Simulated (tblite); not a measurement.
Species: C7H12FOP.
Cartesian coordinates in Å at the GFN2-xTB level; atoms count from 1:
```
atom  x, y, z in Å
C1    -3.876    0.369    0.033
C2    -2.917   -0.816   -0.030
C3    -1.571   -0.399   -0.467
C4    -0.839    0.590   -0.922
F5    -0.914    1.865   -1.291
P6     0.204   -0.888   -0.769
C7     0.921   -0.673    0.970
C8     2.380   -0.306    0.746
O9     2.394    0.374   -0.489
C10    3.673    0.711   -0.954
H11   -4.865    0.039    0.345
H12   -3.516    1.110    0.743
H13   -3.959    0.842   -0.943
H14   -3.290   -1.572   -0.727
H15   -2.839   -1.294    0.952
H16    0.383    0.123    1.489
H17    0.826   -1.597    1.542
H18    3.008   -1.207    0.684
H19    2.779    0.336    1.546
H20    3.537    1.193   -1.920
H21    4.171    1.403   -0.265
H22    4.300   -0.181   -1.074
```

Computed with GFN2-xTB (tblite): harmonic, unscaled wavenumbers at the GFN2-xTB geometry, gas phase. Against measured fundamentals such values can be off by several per cent, at times by over 20. One conformer, not necessarily the lowest.

Harmonic wavenumbers (cm⁻¹): 29.3, 32.9, 69.1, 86.9, 113.1, 123.2, 146.6, 172.0, 213.0, 220.3, 295.2, 303.9, 338.6, 354.0, 405.4, 499.1, 645.6, 689.8, 705.7, 774.3, 803.3, 889.8, 946.1, 980.4, 1015.3, 1056.0, 1066.7, 1088.5, 1119.0, 1129.4, 1134.3, 1173.2, 1175.7, 1195.9, 1223.1, 1230.2, 1314.4, 1332.5, 1403.9, 1409.1, 1436.0, 1457.6, 1465.6, 1485.2, 1494.1, 1495.5, 1501.2, 1850.7, 2852.0, 2885.9, 2904.3, 2925.4, 2939.2, 2960.4, 2966.6, 2975.8, 3034.6, 3036.6, 3040.0, 3047.2.

A = 2274, B = 587.1, C = 517.8 MHz; mass 162.061 u (most abundant isotopes); point group C1, symmetry number 1.

Question: What is the zero-point energy?

Answer: Half the sum of the wavenumbers: 38329 cm⁻¹ = 109.59 kcal/mol.

Question: What is S at 500 K and 1 bar for an ideal gas of classical rigid rotors and harmonic oscillators?

Answer: Translation 43.75, rotation 32.06, vibration 68.81: S = 144.6 cal/(mol K).

Question: And Cp and H(500 K) − H(0)?

Answer: Cp = 66.14 cal/(mol K), of which vibrations give 58.19 (their classical limit is 60 R = 119.2); H(500 K) − H(0) = 20.11 kcal/mol without the zero-point energy, 16.13 from vibrations.

Question: What must be added to the electronic energy to get the Gibbs energy at 500 K and 1 bar?

Answer: ZPE + [H(500 K) − H(0)] − T·S = 109.59 + 20.11 − 72.31 = 57.39 kcal/mol.

Question: Which modes carry the vibrational entropy at 500 K?

Answer: 29.3 cm⁻¹: 6.90; 32.9 cm⁻¹: 6.67; 69.1 cm⁻¹: 5.20; 86.9 cm⁻¹: 4.75; 113.1 cm⁻¹: 4.23; 123.2 cm⁻¹: 4.06 cal/(mol K); the other 54 give 37.00 together.

Question: How do the functions run with temperature in this model?

Answer: 
```tsv
T (K)	S (cal/(mol K))	Cp (cal/(mol K))	H − H(0) (kcal/mol)	G − H(0) (kcal/mol)	ln q(vib)
150	90.3	30.8	3.08	-10.47	5.77
250	108.4	40.7	6.65	-20.43	9.75
298.15	116.0	45.8	8.74	-25.84	11.52
400	130.9	56.6	13.96	-38.42	15.08
600	157.4	74.2	27.14	-67.31	21.58
900	191.1	91.6	52.21	-119.75	30.46
```

q(vib) and H(0) count from the zero-point level.

Question: Blend soft modes into free rotors: weight 1/[1 + (100 cm⁻¹/ν̃)⁴] for the oscillator and the rest for a rotor with moment μB/(μ + B), μ = h/(8π²ν), B = 10⁻⁴⁴ kg m². What vibrational entropy results?

Answer: 61.50 cal/(mol K) in place of 68.81, which changes −T·S at 500 K by +3.66 kcal/mol.

Hindered rotation and anharmonicity are outside this model. Other conformers, if any are populated, would add a mixing term that is left out. The structure is chiral; the term R ln 2 for an equal mix with its mirror image is left out.
